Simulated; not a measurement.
Mn3+, configuration [Ar] 3d4. All-electron calculation, scalar-relativistic Kohn-Sham, revPBE, spin-unpolarised, spherical densities, point nucleus. Program: a radial shooting solver on a logarithmic mesh with Libxc functionals.

Local quantities along the radius. ELF = 1/(1 + alpha^2) is the electron localisation function; alpha = (tau - tau_W)/tau_unif compares the Pauli kinetic energy density with that of the uniform gas. tau is taken from the large components.

```
   r/bohr * ELF (the largest magnitude, 1, reaches the edge; | marks zero)
 0.002624 |                                                      *
 0.003417 |                                                      *
 0.004485 |                                                      *
 0.005839 |                                                      *
 0.007604 |                                                      *
 0.009901 |                                                      *
  0.01289 |                                                      *
  0.01679 |                                                      *
  0.02204 |                                                      *
  0.02869 |                                                      *
  0.03736 |                                                     *
  0.04865 |                                                 *
  0.06335 |                                   *
  0.08249 |                 *
   0.1083 |               *
    0.141 |                             *
   0.1836 |                                          *
    0.239 |                                             *
   0.3113 |                                 *
   0.4053 |         *
    0.532 |               *
   0.6927 |                                       *
    0.902 |                                           *
    1.175 |                                   *
    1.529 |                *
    2.007 |  *
    2.614 *
    3.404 *
    4.432 *
```

On this mesh the ELF has minima near r = 0.095, 0.46 bohr, which separate the shells, and maxima near 0.24 (0.83), 0.90 (0.79).

Cost: the run behind this took 0.1 s on one thread (processor not recorded).
